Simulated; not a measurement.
All-electron atom: Fr2+ in [Hg] 6p5 (the NIST ground configuration).

Method: scalar-relativistic Kohn-Sham, r2SCAN, spin-polarised, spherical densities, finite nucleus; open shells are filled with parallel spins first (spin-orbit coupling, left out, can overturn this in heavy ions); meta-GGA in the generalised Kohn-Sham scheme; Fermi nuclear charge, rms radius 5.6951 fm; computed with a radial shooting solver on a logarithmic mesh with Libxc functionals.

Energy parts (Ry):
part                        energy
total                  -48500.7083
kinetic                 55794.5383
electron-nucleus      -121686.7953
Hartree                 18247.3390
exchange-correlation     -855.7903

Orbitals (lengths in bohr, moments of r in powers of bohr; <r^-3> diverges for s and p1/2; r(max) is where P^2 peaks):
[
 {"orbital": "1s up", "occ.": "1", "eigenvalue (Ry)": "-7456.040", "<r^-3>": "-", "r(max)": "0.008953"},
 {"orbital": "1s down", "occ.": "1", "eigenvalue (Ry)": "-7456.036", "<r^-3>": "-", "r(max)": "0.008953"},
 {"orbital": "2s up", "occ.": "1", "eigenvalue (Ry)": "-1367.490", "<r^-3>": "-", "r(max)": "0.05251"},
 {"orbital": "2s down", "occ.": "1", "eigenvalue (Ry)": "-1367.490", "<r^-3>": "-", "r(max)": "0.05251"},
 {"orbital": "2p up", "occ.": "3", "eigenvalue (Ry)": "-1156.367", "<r^-3>": "37610", "r(max)": "0.04426"},
 {"orbital": "2p down", "occ.": "3", "eigenvalue (Ry)": "-1156.365", "<r^-3>": "37610", "r(max)": "0.04426"},
 {"orbital": "3s up", "occ.": "1", "eigenvalue (Ry)": "-339.2148", "<r^-3>": "-", "r(max)": "0.1482"},
 {"orbital": "3s down", "occ.": "1", "eigenvalue (Ry)": "-339.2138", "<r^-3>": "-", "r(max)": "0.1482"},
 {"orbital": "3p up", "occ.": "3", "eigenvalue (Ry)": "-279.4770", "<r^-3>": "8946", "r(max)": "0.1496"},
 {"orbital": "3p down", "occ.": "3", "eigenvalue (Ry)": "-279.4755", "<r^-3>": "8946", "r(max)": "0.1496"},
 {"orbital": "3d up", "occ.": "5", "eigenvalue (Ry)": "-222.9345", "<r^-3>": "1038", "r(max)": "0.1222"},
 {"orbital": "3d down", "occ.": "5", "eigenvalue (Ry)": "-222.9329", "<r^-3>": "1038", "r(max)": "0.1222"},
 {"orbital": "4s up", "occ.": "1", "eigenvalue (Ry)": "-83.56353", "<r^-3>": "-", "r(max)": "0.3316"},
 {"orbital": "4s down", "occ.": "1", "eigenvalue (Ry)": "-83.56061", "<r^-3>": "-", "r(max)": "0.3316"},
 {"orbital": "4p up", "occ.": "3", "eigenvalue (Ry)": "-63.93320", "<r^-3>": "2274", "r(max)": "0.3516"},
 {"orbital": "4p down", "occ.": "3", "eigenvalue (Ry)": "-63.93029", "<r^-3>": "2274", "r(max)": "0.3516"},
 {"orbital": "4d up", "occ.": "5", "eigenvalue (Ry)": "-42.52524", "<r^-3>": "237.7", "r(max)": "0.3560"},
 {"orbital": "4d down", "occ.": "5", "eigenvalue (Ry)": "-42.52191", "<r^-3>": "237.7", "r(max)": "0.3560"},
 {"orbital": "4f up", "occ.": "7", "eigenvalue (Ry)": "-19.32853", "<r^-3>": "51.00", "r(max)": "0.3150"},
 {"orbital": "4f down", "occ.": "7", "eigenvalue (Ry)": "-19.32481", "<r^-3>": "51.01", "r(max)": "0.3150"},
 {"orbital": "5s up", "occ.": "1", "eigenvalue (Ry)": "-17.76140", "<r^-3>": "-", "r(max)": "0.7050"},
 {"orbital": "5s down", "occ.": "1", "eigenvalue (Ry)": "-17.75308", "<r^-3>": "-", "r(max)": "0.7051"},
 {"orbital": "5p up", "occ.": "3", "eigenvalue (Ry)": "-11.97079", "<r^-3>": "480.9", "r(max)": "0.7824"},
 {"orbital": "5p down", "occ.": "3", "eigenvalue (Ry)": "-11.96533", "<r^-3>": "480.5", "r(max)": "0.7826"},
 {"orbital": "5d up", "occ.": "5", "eigenvalue (Ry)": "-5.51447", "<r^-3>": "38.32", "r(max)": "0.9056"},
 {"orbital": "5d down", "occ.": "5", "eigenvalue (Ry)": "-5.50474", "<r^-3>": "38.43", "r(max)": "0.9056"},
 {"orbital": "6s up", "occ.": "1", "eigenvalue (Ry)": "-3.30689", "<r^-3>": "-", "r(max)": "1.581"},
 {"orbital": "6s down", "occ.": "1", "eigenvalue (Ry)": "-3.24235", "<r^-3>": "-", "r(max)": "1.575"},
 {"orbital": "6p up", "occ.": "3", "eigenvalue (Ry)": "-2.03049", "<r^-3>": "68.02", "r(max)": "1.902"},
 {"orbital": "6p down", "occ.": "2", "eigenvalue (Ry)": "-1.95996", "<r^-3>": "67.99", "r(max)": "1.899"}
]

The highest occupied level is 6p down at -26.667 eV. The electron density at the nucleus is 4.457e+06 e/bohr^3 (large components only). For comparison, the ionisation energy in NIST's Atomic Spectra Database is 34 eV (semi-empirical). In exact Kohn-Sham theory the highest level is minus the ionisation energy, but local and semilocal functionals leave it too shallow, through self-interaction and a potential that decays too fast; potentials with the right tail come closer.

The calculation behind this took 0.23 s on one thread (processor not recorded).
